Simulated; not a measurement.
**Nudged elastic band run: BBrH4**

Input:

```yaml
crystal:
  periodic: [false, false, false]
  atoms:
    - { symbol: B, position_ang: [-0.00404, 0.220633, -0.041768] }
    - { symbol: H, position_ang: [-0.011451, 0.683235, 1.073074] }
    - { symbol: H, position_ang: [1.038848, 0.146001, -0.640701] }
    - { symbol: H, position_ang: [-1.04805, 0.07611, -0.625762] }
    - { symbol: Br, position_ang: [0.086119, -2.278305, 0.818499] }
    - { symbol: H, position_ang: [0.074574, -1.932974, 2.205858] }
basis:
  gaussian: { orbitals: def2-SVP }
hamiltonian:
  xc: b3lyp
neb:
  order_check: false
  images: 5
  f_tol: 0.05
  max_iterations: 60
  final_atoms:
    - { symbol: B, position_ang: [0.0196893, -0.58843006, -0.61727233] }
    - { symbol: H, position_ang: [0.00357566, 0.40317704, 2.6070564] }
    - { symbol: H, position_ang: [1.05863524, 0.01060216, -0.64778367] }
    - { symbol: H, position_ang: [-1.05849982, -0.06278526, -0.63684882] }
    - { symbol: Br, position_ang: [0.08597364, -2.49068825, -0.54911116] }
    - { symbol: H, position_ang: [0.02662598, -0.35717563, 2.63315958] }
  initial_path:
    images:
      - { positions_ang: [[-0.00404, 0.220633, -0.041768], [-0.011451, 0.683235, 1.073074], [1.038848, 0.146001, -0.640701], [-1.04805, 0.07611, -0.625762], [0.086119, -2.278305, 0.818499], [0.074574, -1.932974, 2.205858]] }
      - { positions_ang: [[-0.00367997, 0.15167648, -0.02256122], [-0.00762969, 0.44451175, 1.2337631], [1.03469243, 0.10933339, -0.62071264], [-1.0435661, 0.05994456, -0.60951131], [0.09246699, -2.26076194, 0.77431447], [0.06371635, -1.59000424, 2.0339076]] }
      - { positions_ang: [[-0.00331994, 0.08271996, -0.00335443], [-0.00380839, 0.20578851, 1.39445219], [1.03053685, 0.07266577, -0.60072429], [-1.0390822, 0.04377913, -0.59326061], [0.09881499, -2.24321888, 0.73012994], [0.0528587, -1.24703449, 1.8619572]] }
      - { positions_ang: [[-0.00295992, 0.01376344, 0.01585235], [1.292e-05, -0.03293474, 1.55514129], [1.02638128, 0.03599816, -0.58073593], [-1.0345983, 0.02761369, -0.57700992], [0.10516298, -2.22567582, 0.6859454], [0.04200104, -0.90406473, 1.6900068]] }
      - { positions_ang: [[0.00458982, -0.18696772, -0.19518921], [0.0012005, 0.11243585, 1.90577966], [1.0371326, 0.02753282, -0.60308518], [-1.04256548, -0.00251929, -0.59695622], [0.09876653, -2.3140133, 0.27425988], [0.03687602, -0.72176836, 2.00439106]] }
      - { positions_ang: [[0.01213956, -0.38769889, -0.40623077], [0.00238808, 0.25780645, 2.25641803], [1.04788392, 0.01906749, -0.62543442], [-1.05053265, -0.03265227, -0.61690252], [0.09237009, -2.40235078, -0.13742564], [0.031751, -0.53947199, 2.31877532]] }
      - { positions_ang: [[0.0196893, -0.58843006, -0.61727233], [0.00357566, 0.40317704, 2.6070564], [1.05863524, 0.01060216, -0.64778367], [-1.05849982, -0.06278526, -0.63684882], [0.08597364, -2.49068825, -0.54911116], [0.02662598, -0.35717563, 2.63315958]] }
```

Run as:

```bash
$ dft run input.yaml --threads 1 --pin off --max-ram 2048MiB --backend cpu --events-out ev --progress --plain --runs-dir out
```

Output, in part (warnings, iteration lines, the closing report on the highest movable image, with atoms numbered from 0):

```
NEB end point (image 0): max|allowed force component| = 2.095e-2 eV/Å (the criterion of neb.relax_end_points is 1.000e-2)
NEB end point (image 6): max|allowed force component| = 1.764e-2 eV/Å (the criterion of neb.relax_end_points is 1.000e-2)
NEB iter   1: max|band force component| = 4.119e0 eV/Å  barrier→ = 1.6625 eV  barrier← = 2.2351 eV  Δτ_max = 0.2000 Å  (165 SCF iters)
NEB iter   2: max|band force component| = 2.341e0 eV/Å  barrier→ = 0.7186 eV  barrier← = 1.2913 eV  Δτ_max = 0.2000 Å  (139 SCF iters)
NEB iter   3: max|band force component| = 9.921e-1 eV/Å  barrier→ = 0.2946 eV  barrier← = 0.8673 eV  Δτ_max = 0.2000 Å  (135 SCF iters)
NEB iter   4: max|band force component| = 1.665e0 eV/Å  barrier→ = 0.3421 eV  barrier← = 0.9148 eV  Δτ_max = 0.0997 Å  (131 SCF iters)
NEB iter   5: max|band force component| = 4.424e-1 eV/Å  barrier→ = 0.2750 eV  barrier← = 0.8476 eV  CI = image 2  Δτ_max = 0.0777 Å  (132 SCF iters)
NEB iter   6: max|band force component| = 3.924e-1 eV/Å  barrier→ = 0.2915 eV  barrier← = 0.8641 eV  CI = image 2  Δτ_max = 0.0354 Å  (130 SCF iters)
NEB iter   7: max|band force component| = 3.614e-1 eV/Å  barrier→ = 0.2952 eV  barrier← = 0.8679 eV  CI = image 2  Δτ_max = 0.0255 Å  (126 SCF iters)
NEB iter   8: max|band force component| = 1.640e-1 eV/Å  barrier→ = 0.2944 eV  barrier← = 0.8670 eV  CI = image 2  Δτ_max = 0.0122 Å  (120 SCF iters)
NEB iter   9: max|band force component| = 2.475e-2 eV/Å  barrier→ = 0.2943 eV  barrier← = 0.8669 eV  CI = image 2  Δτ_max = 0.0000 Å  (225 SCF iters)
Total energy: -70778.40038618 eV, -2601.0582388692 hartree
Atom 0 at     0.007546    -0.107530     0.124138 Å, force     0.000190     0.002168     0.020217 eV/Å
Atom 1 at     0.000564     0.282286     1.323653 Å, force    -0.000697    -0.000550    -0.004026 eV/Å
Atom 2 at     1.069116     0.057665    -0.402807 Å, force    -0.005113     0.000936    -0.007861 eV/Å
Atom 3 at    -1.067740    -0.013733    -0.392397 Å, force     0.004760     0.002069    -0.008056 eV/Å
Atom 4 at     0.086294    -2.386218     0.743834 Å, force    -0.000009     0.000570     0.003443 eV/Å
Atom 5 at     0.040220    -0.917771     1.392780 Å, force     0.000868    -0.005193    -0.003717 eV/Å
Dipole moment:    -0.001526     0.071547     0.181945 e Å
```

The forces met the threshold. A vibrational analysis at the climbing image gives one clearly imaginary mode, 531i cm⁻¹: a first-order saddle point. The orbitals stay closed-shell, which can raise the energy where a bond breaks towards radicals; this wasn't checked here.

Final band (atoms are numbered from 1 in the order of the input):

| image | path coordinate (Å) | energy (eV) | B1–H2 (Å) | Br5–H6 (Å) | B1–Br5 (Å) |
| --- | --- | --- | --- | --- | --- |
| 0 | 0.00 | 0.000 | 1.21 | 1.43 | 2.64 |
| 1 | 0.78 | 0.100 | 1.21 | 1.43 | 2.80 |
| 2 | 1.55 | 0.294 | 1.26 | 1.61 | 2.36 |
| 3 | 2.22 | -0.222 | 1.53 | 2.25 | 2.02 |
| 4 | 2.90 | -0.455 | 2.16 | 2.82 | 1.93 |
| 5 | 3.57 | -0.557 | 2.75 | 3.39 | 1.91 |
| 6 | 4.24 | -0.573 | 3.37 | 3.83 | 1.90 |

The run took 73 s on 1 thread of Intel(R) Xeon(R) Platinum 8488C (Sapphire Rapids), on a shared host, peak memory 0.13 GiB.
